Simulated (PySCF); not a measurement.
C3H8O3SSi.
SMILES with atom numbers: `[CH3:1][S@@:2](=[O:3])[CH2:4][C:5](=[O:6])[O:7][SiH3:8]` (hydrogens: H9, H10, H11 on C1; H12, H13 on C4; H14, H15, H16 on Si8)

Geometry (PBE0-D3(BJ)/def2-SVP, Å), atoms numbered from 1 in this order:
```xyz
16
C3H8O3SSi angstrom
C     -2.514    0.941    0.081
S     -1.681   -0.001    1.382
O     -2.675   -1.003    1.883
C     -0.559   -0.966    0.276
C      0.617   -0.166   -0.197
O      0.537    0.952   -0.653
O      1.782   -0.788   -0.055
Si     3.195    0.071   -0.555
H     -3.260    1.568    0.588
H     -1.776    1.551   -0.456
H     -3.020    0.224   -0.581
H     -0.251   -1.826    0.884
H     -1.160   -1.326   -0.573
H      3.111    0.378   -2.006
H      4.281   -0.904   -0.279
H      3.354    1.295    0.270
```

Method: TDDFT CAM-B3LYP/def2-SVPD, vertical, gas phase, core orbitals frozen in the response in PySCF 2.14.0, density-fitted response routines.

| state | E (eV) | E (kJ/mol) | λ (nm) | f | \|μ\| (D) | main configurations (H = HOMO, L = LUMO) |
| --- | --- | --- | --- | --- | --- | --- |
| S1 | 5.43 | 524 | 228.1 | 0.041 | 1.41 | H→L (89%) |
| S2 | 5.75 | 554 | 215.7 | 0.0001 | 0.06 | H-2→L (90%) |
| S3 | 6.01 | 580 | 206.4 | 0.0020 | 0.30 | H→L+3 (32%), H→L+4 (21%), H→L+6 (21%) |
| S4 | 6.28 | 606 | 197.3 | 0.027 | 1.07 | H→L+4 (25%), H→L+1 (25%), H→L+5 (19%) |
| S5 | 6.74 | 650 | 184.0 | 0.096 | 1.94 | H-1→L (77%) |
| S6 | 6.94 | 670 | 178.6 | 0.033 | 1.11 | H→L+3 (40%), H→L+1 (21%), H→L+6 (13%) |
| S7 | 7.06 | 681 | 175.6 | 0.0070 | 0.51 | H-1→L+4 (27%), H-1→L+3 (24%), H-1→L+6 (21%) |
| S8 | 7.20 | 695 | 172.2 | 0.094 | 1.85 | H→L+5 (36%), H→L+4 (30%), H→L+6 (17%) |
| S9 | 7.48 | 722 | 165.7 | 0.013 | 0.67 | H→L+1 (42%), H→L+5 (17%), H→L+6 (13%) |
| S10 | 7.50 | 724 | 165.3 | 0.025 | 0.93 | H-1→L+1 (29%), H-1→L+5 (18%), H-1→L+4 (14%) |

Triplets (Tamm–Dancoff): T1 4.95 eV, H→L (55%), H→L+3 (18%); T2 5.27 eV, H-2→L (84%); T3 5.33 eV, H→L+4 (31%), H→L+6 (18%), H→L+5 (10%); T4 5.79 eV, H→L (24%), H→L+4 (14%), H→L+1 (11%).

The lowest singlet lies at 5.43 eV (228 nm, ultraviolet) and is of moderate strength; its leading configuration is HOMO→LUMO (89%). The largest oscillator strength of a single state is 0.096. Löwdin shares by element: HOMO oxygen 53% or more, sulfur 30%, carbon 13% or more; LUMO carbon 41% or more, oxygen 36% or more (atoms not listed hold the other 23%). Of the 10 states listed, 7 reach f = 0.01 and 1 stays under 0.0005. The listed states span 2.07 eV, and the widest gap between neighbours is 0.45 eV (S4 to S5). Weighted by f, the mean energy of these states is 6.78 eV. The vertical ionisation energy (ΔSCF) is 9.11 eV, 1.61 eV above S10. Only the lowest 10 singlets were computed, as vertical energies without vibronic structure.

Time: 5.7 min wall; peak memory 1.4 GiB. Hardware: one thread of an Arm Neoverse N1, shared host with 64 logical CPUs at a one-minute load of 50.

One conformer stands for the species.
